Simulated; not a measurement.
`B[SiH2]N=C` + `C[SiH2]SC#N` → `B[SiH2]SC#N` + `C=N[SiH2]C`  (redistribution)

Computed with an electronic-structure code on PBE0-D4/def2-TZVP structures; ΔE is electronic, products minus reactants. CBS: MP2 limit from def2 TZ/QZ plus the TZ coupled-cluster correction, frozen cores. DFT in def2-TZVPP. B3LYP here is the variant with VWN-RPA as its local correlation; programs differ in this. Each species was taken in one conformer, which may not be the lowest. Close contacts that the SMILES don't draw, and that count in the energies: S···B 2.08 Å in `B[SiH2]SC#N`.

Is it downhill or uphill in electronic energy at CCSD(T)/CBS, and by how much? (An estimate is asked.)

The calculation gave: Downhill: ΔE = -0.05 eV.

What do these levels give: PBE-D4, r2SCAN-D4, PBE0-D4, B3LYP-D4, ωB97X-V, B2PLYP, PBE, r2SCAN, B3LYP, HF/def2-TZVPP, CCSD/def2-TZVPP, SCS-MP2/def2-QZVPP? (An estimate is asked.)

The program gave: PBE-D4 -0.28, r2SCAN-D4 -0.17, PBE0-D4 -0.17, B3LYP-D4 -0.02, ωB97X-V 0.00, B2PLYP -0.02, PBE -0.26, r2SCAN -0.17, B3LYP 0.01, HF/def2-TZVPP 0.51, CCSD/def2-TZVPP 0.05, SCS-MP2/def2-QZVPP 0.00 eV.

Largest T1 diagnostic among the species: 0.015.

From PBE to PBE0 (25 % exact exchange), in def2-TZVPP and without D4, ΔE moves by +0.10 eV. In def2-TZVPP, CCSD(T) changes the Hartree–Fock value by −0.55 eV (the triples alone add −0.10 eV) and MP2 changes it by −0.64 eV.

Wall times of runs on species here (9 to 11 atoms): PBE-D4/def2-TZVPP single point (4 runs), 2 to 3.9 s each; PBE0-D4/def2-TZVP vibrational analysis (3 runs), 1.8 to 3.3 min each. They ran on 2 to 4 threads of various AMD EPYC and Arm Neoverse processors (where recorded). Some hosts were shared with other jobs. The program was a development build.
